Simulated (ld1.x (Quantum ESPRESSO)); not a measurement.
## PBE PAW dataset for titanium, fully relativistic all-electron reference.

* Element: titanium (Ti)
* Generator: ld1.x (Quantum ESPRESSO) 7.5
* Type: PAW
* Functional: PBE
* Relativity: fully relativistic
* Frozen core: [Ne] 3s2
* Valence charge: 10
* Reference configuration: 3p6 3d3 4s1 4p0
* Partial waves: 4s (bound): rcut 2.35, rcutus 3.00 bohr; 4s channel at 1 Ry: rcut 2.35, rcutus 3.00 bohr; 3p (bound): rcut 1.70, rcutus 2.05 bohr; 4p (bound, empty): rcut 1.70, rcutus 2.05 bohr; 3d (bound): rcut 1.20, rcutus 1.45 bohr; 3d channel at 2.2 Ry: rcut 1.20, rcutus 1.45 bohr; 4f channel at -0.1 Ry: rcut 2.85, rcutus 3.45 bohr; 4f channel at 1.8 Ry: rcut 2.85, rcutus 3.45 bohr
* Local potential: all-electron potential smoothed inside 2.45 bohr (lloc = -1)
* Core correction: Bessel-smoothed model core inside 1.40 bohr
* Augmentation charge: GAUSS, radius 1.10 bohr

Open shells are filled in proportion to 2j + 1 (rel_dist='average').

All-electron outer shells of the reference configuration (PBE, scalar-relativistic, ld1.x):

```tsv
shell	level (eV)	outermost node (bohr)	outermost maximum (bohr)
2p	-440.56	–	0.22
3s	-59.32	0.40	0.87
3p	-35.70	0.37	0.90
4s	-3.73	1.26	3.07
3d	-1.92	–	1.02
4p	-1.12	1.42	4.20
```

Results:

| Property | Result |
| --- | --- |
| Configuration tests | 1 of 7 tests not solved or not reliable; not counted: 3p6 3d1 4s0 4p0 (solver errors, printed error -534 eV) |

The ghost test of this file was not conclusive.

Generation and tests took about 3.8 s on one core of a shared server CPU.
